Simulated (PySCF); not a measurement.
Predicted microwave data (PBE0/pcSseg-1 in PySCF (dipole) on a GFN2-xTB geometry, gas phase) for one isomer of C3H10N2OSi2:

| Property | Result |
| --- | --- |
| Rotational constants | A = 1873, B = 924.6, C = 745.1 MHz |
| Dipole components | \|μa\| = 1.75 D, \|μb\| = 3.65 D, \|μc\| = 1.51 D |
| Inertial defect | -138.12 u·Å² |
| κ | -0.68 |

Question: Which candidate fits, each taken in the one conformer that was computed?
A. `[CH2:1]=[N:2][C:3](=[CH2:4])[O:5][SiH2:6][NH:7][SiH3:8]` with C1–N2–C3–C4 -44°, N2–C3–O5–Si6 2°, C3–O5–Si6–N7 -177°, O5–Si6–N7–Si8 -176°
B. `[CH2:1]=[N:2][SiH2:3][Si@H:4]([N:5]=[CH2:6])[O:7][CH3:8]` with C1–N2–Si3–Si4 -116°, N2–Si3–Si4–N5 -118°, Si3–Si4–N5–C6 100°, Si3–Si4–O7–C8 166°
C. `[N:1]#[C:2][SiH2:3][CH2:4][CH2:5][NH:6][SiH2:7][OH:8]` with C2–Si3–C4–C5 41°, Si3–C4–C5–N6 41°, C4–C5–N6–Si7 -156°, C5–N6–Si7–O8 173°, N6–Si7–O8–H -61°

Answer: C. It is N#C[SiH2]CCN[SiH2]O, an asymmetric top, point group C1. The candidates at the same level (rigid rotor, commonest isotopes):

```
                SMILES  A (MHz)  B (MHz)  C (MHz)  μa (D)  μb (D)  μc (D)  Δ (u·Å²)  point group                        rotor
   N#C[SiH2]CCN[SiH2]O     1873    924.6    745.1    1.75    3.65    1.51   -138.12           C1               asymmetric top
C=NC(=C)O[SiH2]N[SiH3]     4503    575.1    520.5    1.60    0.35    0.76    -20.02           C1  near-prolate asymmetric top
C=N[SiH2][Si@H](N=C)OC     2019    835.4    669.1    0.32    0.16    1.39    -99.87           C1               asymmetric top
```

`C=NC(=C)O[SiH2]N[SiH3]` has A 140 % too high; `C=N[SiH2][Si@H](N=C)OC` has C 10 % too low. No structure here is proved a minimum.

Time and hardware: 3 timed runs behind this (PBE0/pcSseg-1 NMR shielding; inputs of 18 atoms) took 44 to 65 s of wall time each, on one thread of Arm Neoverse N1 or Arm Neoverse V2. The hosts were shared, so the times are rough.
